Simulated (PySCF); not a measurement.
**Correlation energy of Rn⁷²⁺ (radon, charge +72)**

[Ne] 3s2 3p2, high-spin 3P determinant. Computed with PySCF 2.14 in an uncontracted even-tempered set (17 s from 23 bohr⁻², ratio 2.5; 12 p from 30 bohr⁻², ratio 2.5; 4 d from 110 bohr⁻², ratio 2.7; 4 f from 170 bohr⁻², ratio 2.7), with the spin-free X2C one-electron Hamiltonian (Gaussian nucleus). Frozen: 1s2; 12 electrons correlated; the 17 highest virtual orbitals of each spin left out.

```
  level  correlation energy (mhartree)
   CCSD                        -566.12
    (T)                          -0.31
CCSD(T)                        -566.43
```

Diagnostics: T1 = 0.00018, D1 = 0.0008, largest double amplitude 0.022.

Question: Is a single reference adequate?

Answer: Yes, within this model without spin-orbit coupling: T1 lies below 0.03 and no double amplitude reaches 0.07.

At this charge the one-electron X2C treatment keeps the bare 1/r₁₂, with no two-electron picture change or Breit term. The effect here is smaller than on the frozen 1s shell; and a scalar Hamiltonian misses the large spin-orbit splitting of the p shells, which matters for ns² → np² pairs.

Spin-orbit coupling is strong in this species, so the high-spin LS determinant is a model state.
